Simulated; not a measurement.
Po III, 82 electrons, occupied as [Hg] 6p2.

Method: Dirac Kohn-Sham, PBEsol, spin-unpolarised, spherical densities, finite nucleus; open shells fill j = l - 1/2 first; Fermi nuclear charge, rms radius 5.5628 fm; computed with a radial shooting solver on a logarithmic mesh with Libxc functionals.

Energy parts (hartree):
part                       energy
total                 -22233.7048
kinetic                26086.2200
electron-nucleus      -56392.2919
Hartree                 8472.9712
exchange-correlation    -400.6041

Orbitals (lengths in bohr, moments of r in powers of bohr; r(max) is where P^2 peaks; r(90%) holds 90 % of the orbital's charge):
orbital	occ.	eigenvalue (hartree)	<r^4>	r(max)	r(90%)	<r>	small-component weight
1s1/2	2	-3418.459	3.142e-07	0.009483	0.0285	0.01555	1.03e-01
2s1/2	2	-616.9928	0.00004454	0.05550	0.102	0.06470	2.39e-02
2p1/2	2	-593.4628	0.00002607	0.04041	0.0887	0.05292	2.40e-02
2p3/2	4	-503.2508	0.00004327	0.04836	0.101	0.06209	2.10e-02
3s1/2	2	-150.1999	0.001601	0.1562	0.248	0.1682	8.08e-03
3p1/2	2	-139.4741	0.001380	0.1453	0.240	0.1587	8.04e-03
3p3/2	4	-119.2085	0.002001	0.1613	0.263	0.1754	7.15e-03
3d3/2	4	-101.5540	0.001301	0.1249	0.237	0.1521	7.04e-03
3d5/2	6	-97.27255	0.001453	0.1293	0.243	0.1572	6.80e-03
4s1/2	2	-35.39943	0.03451	0.3502	0.531	0.3701	2.82e-03
4p1/2	2	-30.70147	0.03608	0.3472	0.538	0.3705	2.72e-03
4p3/2	4	-25.67016	0.05133	0.3794	0.587	0.4054	2.38e-03
4d3/2	4	-18.00818	0.05794	0.3697	0.607	0.4080	2.17e-03
4d5/2	6	-17.06911	0.06423	0.3794	0.623	0.4190	2.09e-03
4f5/2	6	-7.10040	0.08917	0.3323	0.673	0.4261	1.73e-03
5s1/2	2	-6.92523	0.7719	0.7540	1.15	0.8100	7.91e-04
4f7/2	8	-6.88066	0.09421	0.3367	0.682	0.4321	1.70e-03
5p1/2	2	-5.26712	1.013	0.7865	1.23	0.8591	7.03e-04
5p3/2	4	-4.26653	1.503	0.8620	1.36	0.9469	5.92e-04
5d3/2	4	-1.92537	3.762	0.9818	1.71	1.150	4.04e-04
5d5/2	6	-1.79808	4.325	1.011	1.78	1.189	3.79e-04
6s1/2	2	-1.22149	28.38	1.767	2.84	1.981	1.45e-04
6p1/2	2	-0.84427	54.34	2.017	3.35	2.308	1.05e-04
6p3/2	0	-0.72709	82.03	2.246	3.72	2.563	8.51e-05

The highest occupied level is 6p1/2 at -22.974 eV. For comparison, the ionisation energy in NIST's Atomic Spectra Database is 27 eV (semi-empirical). In exact Kohn-Sham theory the highest level is minus the ionisation energy, but local and semilocal functionals leave it too shallow, through self-interaction and a potential that decays too fast; potentials with the right tail come closer. The electron density at the nucleus is 3.212e+06 e/bohr^3. The density falls to 0.001 e/bohr^3 at r = 3.89 bohr. Summed over all electrons, <r^2> = 50.81 bohr^2, which gives a Langevin (diamagnetic) susceptibility term of -40.2 x 10^-6 cm^3/mol.

Beside tabulated values, note that spin-unpolarised runs miss the spin-polarisation part of the exchange energy of open shells.

The calculation behind this needed 0.24 s (wall time) on one thread (processor not recorded).
